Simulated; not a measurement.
Consider the hydrogenolysis of a C–C bond: `CCO[Si](O)(O)O` + H₂ → `CO[Si](O)(O)O` + CH₄.

Computed with an electronic-structure code on PBE0-D4/def2-TZVP structures; ΔE is electronic, products minus reactants. CBS: MP2 limit from def2 TZ/QZ plus the TZ coupled-cluster correction, frozen cores. This one scheme is used for every species. DFT in def2-TZVPP. B3LYP here is the variant with VWN-RPA as its local correlation; programs differ in this. Each species was taken in one conformer, which may not be the lowest.

`CCO[Si](O)(O)O`:

Cartesian coordinates in Å:
```
C 0.659 0.067 -2.110
C -0.351 -0.612 -1.216
O 0.183 -0.828 0.082
Si -0.135 0.104 1.372
O 0.021 1.656 0.889
O -1.646 -0.024 1.978
O 0.889 -0.369 2.550
H 0.911 1.054 -1.719
H 1.573 -0.527 -2.174
H 0.254 0.186 -3.118
H -1.270 -0.016 -1.159
H -0.623 -1.593 -1.617
H -0.412 2.317 1.431
H -1.819 -0.782 2.537
H 1.767 -0.633 2.273
```

H₂:

Cartesian coordinates in Å:
```
H -0.020 0.365 -0.073
H 0.020 -0.365 0.073
```

`CO[Si](O)(O)O`:

Cartesian coordinates in Å:
```
C -1.613 0.959 0.226
O -0.269 0.776 0.611
Si 0.706 -0.352 -0.036
O 2.107 -0.104 0.764
O 0.126 -1.869 0.127
O 0.853 -0.216 -1.656
H -2.029 1.773 0.822
H -2.207 0.056 0.403
H -1.694 1.222 -0.833
H 2.835 -0.683 0.531
H -0.027 -2.171 1.023
H 1.211 0.610 -1.983
```

CH₄:

Z-matrix (Å, degrees):
```
C
H 1 1.090
H 1 1.090 2 109.5
H 1 1.090 2 109.5 3 -120.0
H 1 1.090 2 109.5 3 120.0
```

CCSD(T)/CBS gives -46.2 kJ/mol.

Task: Another level gave -48.8 kJ/mol. Which?
A. B2PLYP/def2-TZVPP
B. B3LYP-D4/def2-TZVPP
C. HF/def2-TZVPP
D. B3LYP/def2-TZVPP

Result: B. B3LYP-D4 -48.8, HF/def2-TZVPP -63.8, B3LYP -57.9, B2PLYP -53.1 kJ/mol.

Largest T1 diagnostic among the species: 0.011.

The D4 term adds +9.1 kJ/mol with B3LYP and +5.2 kJ/mol with PBE0; it sums over pairs of atoms, weighted by their polarisabilities, and B3LYP, whose exchange is more repulsive, gets the larger term. In def2-TZVPP, CCSD(T) changes the Hartree–Fock value by +17.3 kJ/mol (the triples alone add +3.5 kJ/mol) and MP2 changes it by +19.2 kJ/mol.

CCSD(T)/CBS has its own doubt, a few kJ/mol and more with outer-core shells, so smaller differences from it don't rank the levels.

Wall times of runs on species here (2 to 15 atoms): PBE0-D4/def2-TZVPP single point (4 runs), 0.05 to 3.4 s each on 2 to 4 threads, plus one NVIDIA H100 GPU for one of the runs; PBE0-D4/def2-TZVP vibrational analysis (3 runs), 0.15 s to 3.2 min each on 2 to 4 threads; CCSD(T)/def2-TZVPP single point (4 runs), 0.1 s to 6 min each on 2 to 4 threads, plus one NVIDIA H100 GPU for one of the runs; PBE0-D4/def2-TZVP relaxation (4 runs), 0.15 to 34 s each on 2 to 4 threads, plus one NVIDIA H100 GPU for one of the runs. They ran on AMD EPYC 7R13 or Arm Neoverse V2 (where recorded). Some hosts and some GPUs were shared with other jobs. The program was a development build.
